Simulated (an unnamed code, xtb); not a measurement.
One start relaxed at several levels (xtb for GFN2-xTB, else the unnamed code in def2-TZVP; the unnamed code runs restricted): C3H8Ge2 (intended: SMILES [GeH3][CH2][C]1=[CH][GeH2]1), all coordinates scaled by 1.40.

```xyz
13

Ge     1.2488     2.2307    -1.3983
C     -0.6341     0.2730    -1.5888
C     -0.7580    -0.7546     0.2211
C     -1.8697    -1.1761     1.8786
Ge     0.4148    -2.2814     1.8783
H      3.1691     1.3349    -0.9305
H      0.6918     3.6114     0.1802
H      1.3788     3.2932    -3.2856
H     -2.0107     0.9125    -1.9176
H     -0.2398    -0.7161    -2.7194
H     -3.1730    -0.9668     2.6282
H      0.1334    -4.4218     1.6598
H      1.6485    -1.3389     3.3941
```
Charge 0, spin multiplicity 1.

Bonds are judged by distance (1.2 times the sum of covalent radii, 1.32 for bridging hydrogen, 1.5 where pieces are held stiffly; atoms across a flat four-ring of two O, N, S or halogen bridges, and doubly bridged s-block atoms, are not joined).

| level | first stationary point | lowering from it (kcal/mol) | final structure | point group | C–C bonds (Å) | C–Ge bonds (Å) | C–H bonds (Å) | lowest mode (cm⁻¹) | rough cost (core-s, shared machine) |
|---|---|---|---|---|---|---|---|---|---|
| GFN2-xTB | minimum | 0.0 | complex of C3H6Ge + GeH2 (closest contact C···Ge 2.6 Å) | Cs | 1.207 to 1.435 | 1.987 | 1.052 to 1.094 | 21 | - |
| PBE | minimum | 0.0 | same bonds | C1 | 1.335 to 1.475 | 1.924 to 1.993 | 1.092 to 1.103 | 47 | 600 |
| PBE0 | minimum | 0.0 | same bonds | C1 | 1.325 to 1.470 | 1.905 to 1.974 | 1.084 to 1.095 | 48 | 2000 |

GFN2-xTB: The intended structure (SMILES [GeH3][CH2][C]1=[CH][GeH2]1) lies 22.1 kcal/mol higher at this level.
PBE: Another start of this set ends 6.44 kcal/mol lower at this level ([CH3][GeH2][C]1=[CH][GeH2]1; C1).
PBE, PBE0: The multiplicity was held at 1; other spin states were not compared, and one may lie lower.
PBE0: Another start of this set ends 6.70 kcal/mol lower at this level ([CH3][GeH2][C]1=[CH][GeH2]1; C1).
